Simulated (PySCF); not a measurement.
IK, singlet, at a GFN2-xTB geometry (such geometries of metal compounds can be far from the true shape) (all electrons, no relativity).

The PySCF input:
```python
from pyscf import gto, scf, dft

mol = gto.Mole()
mol.atom = '''
    K    -0.000000   -0.000000   -2.323816
    I     0.000000    0.000000    0.833066
'''
mol.basis = 'sto-3g'
mol.charge = 0
mol.spin = 0
mol.verbose = 4
mol.build()

mf = dft.RKS(mol)
mf.xc = 'b97m_v'
mf.grids.atom_grid = (99, 590)
mf.grids.prune = None
mf.kernel()
```

Problem. Estimate the Mulliken (on the basis functions themselves) charges in atom order that B97M-V/STO-3G run with PySCF returns for this input.

Solution. K1 0.45, I2 -0.45

Problem. What number of basis functions does B97M-V/STO-3G give?

Solution. 40

Problem. Give the dipole moment at the level B97M-V/STO-3G.

Solution. 9.29 D

Problem. Give the total energy at the level B97M-V/STO-3G.

Solution. -7446.2454 Eh
